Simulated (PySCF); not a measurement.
Unrelated species, one level of theory. The calculation used TDDFT PBE0/def2-SVPD, vertical, gas phase, core orbitals frozen in the response (PySCF). Geometries: GFN2-xTB; one conformer of each isolated species. Triplets are in the Tamm–Dancoff approximation. Ions are computed without counter-ions or solvent.

Problem. Rank by computed LUMO energy, highest first.
A. `[C@H]1(CF)S[C@H]1C`
B. `Cc1nsnc1F`
C. `o1c(=O)occ1C#CC`
D. `CNC(=O)C(C)C`
E. `N[Si@@H]1CC[C@@H]1F`
F. `CO/C=C\N(C)C`
G. `CC(=O)/C=C\C(=O)[O-]`
H. `O=C(C)c1nn(C)nc1`

Solution. G (2.44 eV), F (0.70 eV), D (0.40 eV), E (0.16 eV), A (-0.16 eV), C (-1.15 eV), H (-1.53 eV), B (-1.66 eV).

```csv
SMILES,LUMO (eV),gap (eV),first f ≥ 0.01 (nm),S1 (eV),HOMO (eV),α (au),S1 mainly
CC(=O)/C=C\C(=O)[O-],2.44,4.89,304,3.69,-2.46,81.6,H-1→L (78%)
CO/C=C\N(C)C,0.70,5.77,265,4.68,-5.07,81.5,H→L (92%)
CNC(=O)C(C)C,0.40,7.66,170,5.88,-7.26,73.2,H→L+1 (86%)
N[Si@@H]1CC[C@@H]1F,0.16,7.22,211,5.86,-7.06,68.3,H→L (97%)
C[C@@H]1S[C@@H]1CF,-0.16,6.66,198,4.91,-6.82,67.9,H→L (98%)
CC#Cc1coc(=O)o1,-1.15,5.80,233,5.32,-6.95,83.8,H→L (90%)
CC(=O)c1cnn(C)n1,-1.53,6.02,217,3.99,-7.54,82.8,H→L (96%)
Cc1nsnc1F,-1.66,6.13,227,5.19,-7.79,64.6,H-1→L (99%)
```

H and L stand for HOMO and LUMO.

Without π bonds the low states may be Rydberg-like; a valence basis with one diffuse set may place them up to an eV too high.

Time and hardware: 8 timed runs behind this (TDDFT PBE0/def2-SVPD; inputs of 10 to 18 atoms) needed 17 s to 1.9 min of wall time each (median 33 s), on one thread of various AMD EPYC, Arm Neoverse and Intel Xeon processors (where recorded). Some hosts were shared with other jobs.
